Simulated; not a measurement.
Reactions of Cl$_{2}$GaI, SMILES `[Cl][Ga]([Cl])[I]`.

Isolated molecules relaxed with PBE0-D4/def2-TZVP; ΔE leaves out vibrations. CCSD(T)/CBS adds triple-zeta CCSD(T) − MP2 to the extrapolated MP2 energy (def2 sets, frozen cores). This one scheme is used for every species, atoms too. Open shells (•) are unrestricted, without spin–orbit coupling. Spin–orbit coupling would lower the free atoms: a little for Cl; clearly for Ga; strongly for I. Elements past krypton have def2 core potentials. For Ga, I outer-core shells are correlated without core-valence functions, so the limit isn't a true one: a few kJ/mol of doubt a bond, and 10 to 20 or more in all where bonds break to atoms. Scalar relativity is left out up to krypton. One conformer a species, not always the lowest.

| reaction | CCSD(T)/CBS(def2) (kJ/mol) |
| --- | --- |
| `[Cl][Ga]([Cl])[I]` + ethane → `C[CH2][Ga]([Cl])[Cl]` + HI | 124 |
| `[Cl][Ga]([Cl])[I]` + silanol → `[SiH3][O][Ga]([Cl])[Cl]` + HI | ? |
| `[Cl][Ga]([Cl])[I]` + CH₄ → `[CH3][Ga]([Cl])[I]` + HCl | 107 |
| `[Cl][Ga]([Cl])[I]` + NH₃ → `[NH2][Ga]([Cl])[Cl]` + HI | 81 |
| `[Cl][Ga]([Cl])[I]` + CH₃NH₂ → `C[NH][Ga]([Cl])[Cl]` + HI | ? |
| `[Cl][Ga]([Cl])[I]` → 2 Cl• + Ga• + I• | 1018 |
| `[Cl][Ga]([Cl])[I]` + H₂ → `[Cl][GaH][Cl]` + HI | 104 |
| `[Cl][Ga]([Cl])[I]` + H–F → `[F][Ga]([Cl])[Cl]` + HI | 59 |

Fill in the missing values. (An estimate is asked.)

The calculation gave: `[Cl][Ga]([Cl])[I]` + silanol → `[SiH3][O][Ga]([Cl])[Cl]` + HI: +58.5 kJ/mol; `[Cl][Ga]([Cl])[I]` + CH₃NH₂ → `C[NH][Ga]([Cl])[Cl]` + HI: +75.5 kJ/mol.

Largest T1 diagnostic: 0.013, for Ga•.

Wall times of runs on species here (2 to 10 atoms): PBE0-D4/def2-TZVP relaxation (17 runs), 0.15 to 71 s each; PBE0-D4/def2-TZVP vibrational analysis (17 runs), 0.15 s to 4.1 min each. They ran on 2 to 4 threads of various AMD EPYC, Arm Neoverse and Intel Xeon processors (where recorded). Some hosts were shared with other jobs. The program was a development build.
